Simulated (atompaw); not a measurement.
# Building the PAW (atompaw) potential for Ti (Z = 22) (PBE, scalar-relativistic).

Input for atompaw 4.2.0.5:

```
Ti 22
GGA-PBE scalarrelativistic loggrid 1500 logderivrange -6 5 276
4 4 3 0 0 0
4 0 1
4 1 0
3 2 3
0 0 0
c
c
v
v
c
v
v
v
3
2.15 2.05 2.05 1.15
n
n
y
0.35
n
y
0.2
n
custom polynom vanderbiltortho besselshape
4 0.5 ultrasoft
1.25
2.15
1.20
1.95
1.25
1.25
2.15
PWSCFOUT
UPFDX 0.0125d0 UPFXMIN -7.d0 UPFZMESH 22.d0
END
```

Command:

```bash
atompaw < Ti.input > Ti.log
```

Output (summary file):

```
Completed calculations for Ti (AE)

 Exchange-correlation type: GGA, Perdew-Burke-Ernzerhof

 Radial integration grid is logarithmic
 r0 =   3.7230371E-04 h =   8.1906817E-03   n =      1500 rmax =   8.0000000E+01

 Scalar relativistic calculation

 AEatom converged in  57 iterations
   nz     =  22.00
   delta  =       3.880041842823E-15

 All Electron Orbital energies:
  n  l      occupancy      energy
  1  0      2.0000000E+00 -3.5762249E+02
  2  0      2.0000000E+00 -3.9187895E+01
  3  0      2.0000000E+00 -4.3601236E+00
  4  0      1.0000000E+00 -2.7410002E-01
  2  1      6.0000000E+00 -3.2380155E+01
  3  1      6.0000000E+00 -2.6242692E+00
  4  1      0.0000000E+00 -8.2118169E-02
  3  2      3.0000000E+00 -1.4078260E-01

 Total energy
   Total                    :    -1707.04762942739853

 ---
 Completed calculations for Ti (SC)

 Exchange-correlation type: GGA, Perdew-Burke-Ernzerhof

 Radial integration grid is logarithmic
 r0 =   3.7230371E-04 h =   8.1906817E-03   n =      1500 rmax =   8.0000000E+01

 Scalar relativistic calculation

 SCatom converged in   7 iterations
   nz     =  22.00
   delta  =       2.614597196618E-15

 Valence Electron Orbital energies:
  n  l      occupancy      energy
   3  0      2.0000000E+00 -4.3601236E+00
   4  0      1.0000000E+00 -2.7410002E-01
   3  1      6.0000000E+00 -2.6242692E+00
   4  1      0.0000000E+00 -8.2118169E-02
   3  2      3.0000000E+00 -1.4078259E-01

 Total energy
   Total                    :    -1707.04762942623461
   Valence                  :     -183.12905061186444

 PAW parameters:
       lmax =            3
         rc =    2.1592657774775876
        irc =         1059
   rc_shape =    2.0556980430715082
    rc_vloc =    2.0556980430715082
    rc_core =    1.1585016943878403
   Vloc: Non norm-conserving form with l= 4;e=   5.0000E-01
   Projector type: polynomial pseudization + Vanderbilt ortho.
   Bessel compensation charge shape zeroed at   2.0557E+00

 Number of basis functions     7
 No.   n  nodes  l      Energy         Cp coeff         Occ
  1    3    2    0   -0.4360124E+01 -0.1972118E+00  0.2000000E+01
  2    4    3    0   -0.2741000E+00  0.1663415E+02  0.1000000E+01
  3    3    1    1   -0.2624269E+01  0.5127206E+00  0.6000000E+01
  4    4    2    1   -0.8211817E-01  0.1046868E+03  0.0000000E+00
  5    3    0    2   -0.1407826E+00 -0.2254504E+04  0.3000000E+01
  6  999    1    2    0.3500000E+00 -0.3035363E+02  0.0000000E+00
  7  999    0    3    0.2000000E+00 -0.6417650E+02  0.0000000E+00

 Eigenvalues of overlap operator (in the basis of projectors):
    1        5.01591194E-02
    2        5.67503012E-01
    3        5.93753025E-01
    4        8.72499823E+00
    5        7.15161783E+01
    6        1.32658004E+04
    7        6.50113077E+04

 Orbital leakage outside PAW augmentation regions
   orb  is_core?  %out_of_sphere
   1 0    T           0.00
   2 0    T           0.00
   3 0    F           1.01
   4 0    F          89.56
   2 1    T           0.00
   3 1    F           2.72
   4 1    F          97.11
   3 2    F          32.06

 Summary of PAW energies
   Total valence energy     :   -183.12904616328186
   Smooth energy            :     45.05414810668441
   One center               :   -228.18319426996626
   Smooth kinetic           :     47.37228665073648
   Vloc energy              :      6.98185836575851
   Smooth exch-corr         :    -15.21358997381289
   One-center xc            :    -68.88626150246512
```

The run took about 7.5 s on one core of a shared server CPU.
